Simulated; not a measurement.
Ionisation ladder of cadmium, from Cd XXIII to Cd XLIV. Each ion is in the ground configuration listed by NIST, and IE = E(next ion) - E(this ion). Method: Dirac Kohn-Sham, PBE, spin-unpolarised, spherical densities, point nucleus; open shells are shared between the two j in proportion to 2j + 1; computed with a radial shooting solver on a logarithmic mesh with Libxc functionals.

\begin{tabular}{lrrrrrrrr}
species & configuration & E (hartree) & IE, Delta-SCF (eV) & -e(HOMO) (eV) & HOMO & IE, NIST (eV) & kind & error (eV) \\ \hline
Cd XXIII & [Ar] 3d8 & -5354.30950 & 1103.1 & 1065.0 & 3d5/2 & 1095 & theory & +8.1 \\
Cd XXIV & [Ar] 3d7 & -5313.77286 & 1173.8 & 1134.9 & 3d5/2 & 1167 & theory & +6.8 \\
Cd XXV & [Ar] 3d6 & -5270.63743 & 1246.0 & 1206.3 & 3d5/2 & 1237 & theory & +9.0 \\
Cd XXVI & [Ar] 3d5 & -5224.84646 & 1319.8 & 1279.2 & 3d5/2 & 1320 & theory & -0.2 \\
Cd XXVII & [Ar] 3d4 & -5176.34407 & 1395.1 & 1353.6 & 3d5/2 & 1401 & theory & -5.9 \\
Cd XXVIII & [Ar] 3d3 & -5125.07543 & 1471.8 & 1429.5 & 3d5/2 & 1477 & theory & -5.2 \\
Cd XXIX & [Ar] 3d2 & -5070.98677 & 1550.0 & 1506.8 & 3d5/2 & 1558 & theory & -8.0 \\
Cd XXX & [Ar] 3d1 & -5014.02557 & 1629.5 & 1585.5 & 3d5/2 & 1635 & theory & -5.5 \\
Cd XXXI & [Ar] & -4954.14077 & 1872.4 & 1821.3 & 3p3/2 & 1852 & semi-emp. & +20.4 \\
Cd XXXII & [Ne] 3s2 3p5 & -4885.33060 & 1945.1 & 1893.3 & 3p3/2 & 1918 & semi-emp. & +27.2 \\
Cd XXXIII & [Ne] 3s2 3p4 & -4813.85061 & 2018.3 & 1966.0 & 3p3/2 & 1998 & semi-emp. & +20.3 \\
Cd XXXIV & [Ne] 3s2 3p3 & -4739.67844 & 2092.1 & 2039.2 & 3p3/2 & 2091 & semi-emp. & +1.1 \\
Cd XXXV & [Ne] 3s2 3p2 & -4662.79501 & 2166.3 & 2112.9 & 3p3/2 & 2195 & semi-emp. & -28.7 \\
Cd XXXVI & [Ne] 3s2 3p1 & -4583.18595 & 2240.7 & 2186.9 & 3p3/2 & 2250 & semi-emp. & -9.3 \\
Cd XXXVII & [Ne] 3s2 & -4500.84350 & 2431.1 & 2395.6 & 3s1/2 & 2427 & semi-emp. & +4.1 \\
Cd XXXVIII & [Ne] 3s1 & -4411.50194 & 2502.4 & 2466.6 & 3s1/2 & 2498.6 & semi-emp. & +3.7 \\
Cd XXXIX & [Ne] & -4319.54206 & 5909.7 & 5739.3 & 2p3/2 & 5839 & semi-emp. & +70.7 \\
Cd XL & [He] 2s2 2p5 & -4102.36578 & 6117.9 & 5944.9 & 2p3/2 & 6039 & semi-emp. & +78.9 \\
Cd XLI & [He] 2s2 2p4 & -3877.53862 & 6328.1 & 6152.7 & 2p3/2 & 6257 & semi-emp. & +71.1 \\
Cd XLII & [He] 2s2 2p3 & -3644.98360 & 6540.2 & 6362.5 & 2p3/2 & 6460 & semi-emp. & +80.2 \\
Cd XLIII & [He] 2s2 2p2 & -3404.63450 & 6753.7 & 6573.8 & 2p3/2 & 6869 & semi-emp. & -115.3 \\
Cd XLIV & [He] 2s2 2p1 & -3156.44094 & 6967.9 & 6786.2 & 2p3/2 & 7109 & semi-emp. & -141.1 \\
\end{tabular}

Reference values: NIST Atomic Spectra Database (exp. = measured, semi-emp. = semi-empirical, theory = theoretical value adopted there). The ionisation energy per charge of the ion left behind rises most, in proportion, at Cd XXXIX ([Ne]), from 65.851 to 151.53 eV. Against the entries that are not theoretical the mean signed error is +0.2 % and the largest -2.0 %. Spin polarisation and multiplet splitting are left out, so open shells lie too high by an amount that depends on their filling. Sharing an open shell by 2j + 1 raises it above the true ground level by a part of the spin-orbit splitting, which enters the differences from NIST. Nuclear size, the Breit interaction and QED, all absent here, shift the 1s and 2s values of heavy ions.

Beside tabulated values, note that spin-unpolarised runs miss the spin-polarisation part of the exchange energy of open shells.

Run times: 23 timed runs behind this took 0.04 to 0.09 s of wall time each (median 0.08 s), on one thread (processor not recorded).
